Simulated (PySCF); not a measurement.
Molecule: `FC(C)(F)C1=CC1`, C$_{5}$H$_{6}$F$_{2}$.

Geometry (Å), atoms numbered from 1 in this order:
```xyz
13

C    -1.460   -0.128   -0.656
C    -0.563   -0.242    0.550
F    -1.008    0.608    1.517
F    -0.648   -1.496    1.063
C     0.859    0.071    0.268
C     2.098   -0.298    0.186
C     1.815    1.132   -0.178
H    -2.493   -0.338   -0.344
H    -1.155   -0.854   -1.421
H    -1.405    0.886   -1.072
H     2.856   -1.069    0.289
H     2.087    1.939    0.521
H     1.840    1.442   -1.235
```

Geometry PBE0-D3(BJ)/def2-SVP throughout; GIAO in PySCF, gas phase, one conformer, non-relativistic; equivalent atoms averaged; basis pcSseg-1.

Problem. How do the absolute shieldings σ depend on the functional? (ppm; last column core-seconds on 1 thread of an Arm Neoverse V2, shared host; the GGAs took longer than the global hybrids here, which isn't the general rule, and the cause wasn't traced)

Solution. 
```csv
functional,kind,C2,C5,C6,C1,C7,F3/F4,H11,H8/H9/H10,H12/H13,core-s
LDA,LDA,49.3,51.1,63.3,155.7,167.9,270.1,23.81,29.13,29.42,14
PBE,GGA,53.4,56.2,68.0,155.1,166.9,274.3,24.25,29.53,29.79,18
BLYP,GGA,47.3,50.5,63.6,149.7,162.7,274.7,24.46,29.69,29.95,18
BP86,GGA,52.7,55.8,67.7,154.4,166.4,274.9,24.31,29.58,29.84,18
OPBE,GGA,64.6,67.3,77.3,161.5,170.8,281.8,24.29,29.57,29.81,18
KT2,GGA,60.9,67.0,77.4,158.9,170.1,272.9,24.24,29.51,29.76,19
B97-D,GGA,55.3,59.7,71.1,154.2,166.2,281.4,24.49,29.72,29.98,18
mPW1PW91,global hybrid,62.1,58.4,68.3,158.6,172.0,292.1,24.13,29.61,29.86,14
```

Problem. Which nucleus moves most, in ppm?

Solution. F3/F4 (fluorine of a CF2 group): from 270.1 ppm with LDA to 292.1 ppm with mPW1PW91. The smallest spread is 0.55 ppm, at H12/H13. Proton shifts span only some 12 ppm, so a few tenths of a ppm matter as much there as several ppm in carbon.
